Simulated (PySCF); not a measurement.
Input for PySCF:
```python
from pyscf import gto, scf

mol = gto.Mole()
mol.atom = '''
    C    -1.800248   -0.162872    0.126848
    C    -0.524674   -0.782183    0.658867
    O     0.535362    0.242282    0.785585
    C     1.190524    0.622180   -0.237448
    O     1.208641    0.346411   -1.402776
    H    -1.636326    0.239018   -0.870701
    H    -2.132824    0.640242    0.780131
    H    -2.578090   -0.920513    0.074137
    H    -0.645380   -1.166720    1.671533
    H    -0.153022   -1.564319   -0.007173
'''
mol.basis = 'aug-pcseg-1'
mol.charge = 0
mol.spin = 1
mol.verbose = 3
mol.build()

mf = scf.UHF(mol)
mf = mf.density_fit(auxbasis='def2-universal-jkfit')
mf.kernel()
```

Question: What does this run give for the Mulliken (on the basis functions themselves) charges in atom order, HOMO energy, total energy, <S^2>, nuclear repulsion energy, dipole moment?

Answer: 
* **Mulliken (on the basis functions themselves) charges in atom order**: C1 -0.85, C2 0.25, O3 -1.08, C4 1.12, O5 -0.93, H6 0.30, H7 0.31, H8 0.33, H9 0.23, H10 0.32
* **HOMO energy**: -10.53 eV
* **total energy**: -266.1402 Eh
* **<S^2>**: 0.762
* **nuclear repulsion energy**: 170.1789 Eh
* **dipole moment**: 3.57 D

These values belong to the state on which the SCF converged, which isn't shown to be the lowest.
